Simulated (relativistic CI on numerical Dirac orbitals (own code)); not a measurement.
## Sensitivity of the levels of Fr XXVI to α and to the nuclear radius

These numbers are calculated, not measured: Dirac-Coulomb-Breit CI, KLI orbitals optimised for each configuration, derivatives by finite differences, unscaled Slater integrals, QED left out (own radial code, finite nucleus).

CI space (outside the closed core [Kr] 4d10): 4f¹⁴5s², 4f¹⁴5s5p, 4f¹⁴5s5d, 4f¹³5s²5p, 4f¹⁴5s5f, 4f¹⁴5p², 4f¹³5p³, 4f¹⁴5d², 4f¹³5p5d². Double excitations out of closed p, d and f shells are left out; levels of such configurations are missing from the list, as are those of other unlisted configurations, and high levels can miss mixing partners.

With x = (α/α₀)² − 1 an excitation energy changes as ω = ω₀ + qx; K = 2q/ω₀ is the relative enhancement. Terms are leading LS components, so labels can repeat. The field-shift factor is F = δν/δ⟨r²⟩ for the transition from the lowest level.

Lowest level 4f¹⁴5s² ¹S0.

| Level | ω₀ (cm⁻¹) | q (cm⁻¹) | K | F (GHz/fm²) |
| --- | --- | --- | --- | --- |
| 4f¹⁴5s5p ³P°0 | 412304 | 88180 | 0.428 | -1710 |
| 4f¹⁴5s5p ³P°1 | 447865 | 101700 | 0.454 | -1720 |
| 4f¹⁴5s5p ³P°2 | 805169 | 617700 | 1.53 | -1900 |
| 4f¹⁴5s5p ¹P°1 | 892331 | 603300 | 1.35 | -1870 |
| 4f¹⁴5p² ³P0 | 945051 | 198900 | 0.421 | -3450 |
| 4f¹³5s²5p ³D3 | 1102573 | -805500 | -1.46 | 308 |
| 4f¹³5s²5p ³G4 | 1106572 | -805400 | -1.46 | 308 |
| 4f¹³5s²5p ³G3 | 1164638 | -749900 | -1.29 | 314 |
| 4f¹³5s²5p ³F2 | 1173978 | -744900 | -1.27 | 311 |
| 4f¹⁴5p² ³P1 | 1303970 | 714300 | 1.1 | -3630 |
| 4f¹⁴5p² ¹D2 | 1310610 | 712200 | 1.09 | -3550 |
| 4f¹³5s²5p ³G5 | 1492579 | -273500 | -0.367 | 115 |
| 4f¹³5s²5p ¹D2 | 1496125 | -268600 | -0.359 | 109 |
| 4f¹³5s²5p ¹F3 | 1505432 | -272800 | -0.362 | 113 |
| 4f¹³5s²5p ³F4 | 1515014 | -272400 | -0.36 | 115 |
| 4f¹³5s²5p ³D1 | 1542939 | -135100 | -0.175 | -52.5 |
| 4f¹³5s²5p ³G4 | 1559465 | -216500 | -0.278 | 120 |
| 4f¹³5s²5p ³F2 | 1566497 | -63140 | -0.0806 | -168 |
| 4f¹⁴5s5d ³D1 | 1568014 | 565100 | 0.721 | -1700 |
| 4f¹³5s²5p ³F3 | 1575170 | -216000 | -0.274 | 120 |
| 4f¹⁴5s5d ³D2 | 1580282 | 515000 | 0.652 | -1670 |
| 4f¹⁴5s5d ³D3 | 1637874 | 721000 | 0.88 | -1870 |
| 4f¹⁴5s5d ¹D2 | 1647197 | 909800 | 1.1 | -2610 |

At this charge energies of transitions that change n are usually good to better than 1 %, and those within a shell (Δn = 0) to a few per cent.
